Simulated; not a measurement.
An input meant for Ti(OH)Cl3 (TiCl₃OH) (charge 0, singlet).

```yaml
crystal:
  periodic: [false, false, false]
  atoms:
    - {symbol: Ti, position_ang: [-0.056858, -0.109540, -0.818893]}
    - {symbol: O, position_ang: [0.205610, 0.381918, 2.941652]}
    - {symbol: H, position_ang: [0.348810, 0.669822, 5.038533]}
    - {symbol: Cl, position_ang: [4.361665, -0.317509, -2.702924]}
    - {symbol: Cl, position_ang: [-2.461429, 3.586114, -2.736043]}
    - {symbol: Cl, position_ang: [-2.397776, -4.210805, -1.722347]}
basis:
  gaussian: {orbitals: 6-31G}
hamiltonian: {xc: {name: PBE0}, dispersion: d3bjatm}
accuracy: high
scf: {lower_state_search: off}
```

```sh
$ dft run in.yaml --threads 4 --pin off --events-out ev --progress --plain --max-ram 3916MiB
```

Shortened log:

```
Functional definition: PBE0
1586 factors; integrals over basis functions are off by at most 5.3e-8 eV
mean field evaluation 1: about -62642.0518 eV, gradient 9.2e1 eV
mean field evaluation 2: about -61034.0196 eV, gradient 6.1e2 eV
mean field evaluation 4: about -61363.8565 eV, gradient 4.8e2 eV
mean field evaluation 8: about -62698.6565 eV, gradient 3.7e1 eV
mean field evaluation 16: about -62703.0456 eV, gradient 4.0e-1 eV
mean field evaluation 32: about -62703.1205 eV, gradient 1.3e-1 eV
mean field evaluation 64: about -62702.5457 eV, gradient 1.1e1 eV
mean field evaluation 96: about -62703.1125 eV, gradient 2.7e0 eV
mean field -62703.15712469 eV, -2304.2985226059 hartree, gradient 2.9e-8 eV, S^2 0.000000; 0 other end points of the search recorded, 0 dependent functions left out
reference -62703.15712988 eV, -2304.2985227966 hartree; 41, 41 occupied and 38, 38 virtual orbitals, 1586 factors
Total energy: -62703.23848831 eV, -2304.3015126639 hartree
Checks for a lower state left out: stability, starts, cluster_reference, orbital_swaps, neighbouring_geometries, increment
```

Problem. What is wrong with this run?

Solution. The geometry is stretched to more than twice its size. The run converged. The result belongs to that input, not to the species as meant.

The calculation behind this (6 atoms in its input) took 19 s of wall time on 4 threads of Arm Neoverse V2. The host was shared with other jobs. The program was a development build.
